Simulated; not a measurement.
Consider the hydrogenolysis of a Ga–F bond: `[CH3][Ga]([F])[SiH3]` + H₂ → `[CH3][GaH][SiH3]` + H–F.

Program: an electronic-structure code. Geometries: PBE0-D4/def2-TZVP. ΔE: electronic, gas phase. CCSD(T)/CBS is the MP2 limit (def2-TZVPP, def2-QZVPP) plus CCSD(T) − MP2 in def2-TZVPP, frozen cores. This one scheme is used for every species. DFT in def2-TZVPP. B3LYP here is the variant with VWN-RPA as its local correlation; programs differ in this. For Ga outer-core shells are correlated without core-valence functions, which leaves a few kJ/mol of doubt a bond. Scalar relativity is left out up to krypton.

```csv
level,ΔE (kJ/mol)
BHLYP-D4,92.4
B3LYP,96.0
HF/def2-SVP,90.8
MP2/CBS(def2),93.3
```

Question: What does CCSD(T)/CBS give? (An estimate is asked.)

Answer: Computed: +88.7 kJ/mol. The listed levels differ from it by 3.7, 7.3, 2.1, 4.6 kJ/mol.

Largest T1 diagnostic among the species: 0.014.

From PBE to PBE0 (25 % exact exchange), in def2-TZVPP and without D4, ΔE moves by −7.6 kJ/mol. At CCSD(T), def2-SVP lies +12.8 kJ/mol from the extrapolated value and def2-TZVPP +0.3 kJ/mol.

CCSD(T)/CBS has its own doubt, a few kJ/mol and more with outer-core shells, so smaller differences from it don't rank the levels.

Wall-clock times of runs on species here (2 to 10 atoms): CCSD(T)/def2-QZVPP single point (2 runs), 0.15 to 0.75 s each on 2 threads; PBE0-D4/def2-TZVP vibrational analysis (4 runs), 0.15 s to 2.5 min each on 2 to 4 threads. The processor wasn't recorded. The program was a development build.
